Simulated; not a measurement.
Correlation energies from several functionals, in hartree. Species: Hf4+ [Xe] 4f14; Al3+ [Ne]; N [He] 2s2 2p3. All-electron calculation, non-relativistic Kohn-Sham, exchange-only PBE, spin-polarised, spherical densities, point nucleus. Program: a radial shooting solver on a logarithmic mesh with Libxc functionals. Every spin shell is full or empty, so the densities are truly spherical. Functionals are evaluated on that one density, not self-consistently.

functional,Hf4+,Al3+,N
PW92,-7.1709,-0.84846,-0.42535
Chachiyo,-7.0920,-0.83338,-0.41174
PBE,-4.1570,-0.38208,-0.17732
PW91,-4.4718,-0.42299,-0.19564
AM05,-6.7437,-0.76551,-0.37898
OP (B88),-3.6650,-0.42388,-0.19251
revTPSS,-4.1909,-0.39465,-0.19064
Tao-Mo,-4.0609,-0.34591,-0.15112

Timing: 3 timed runs behind this needed 0.21 to 0.52 s of wall time each, on one thread (processor not recorded).
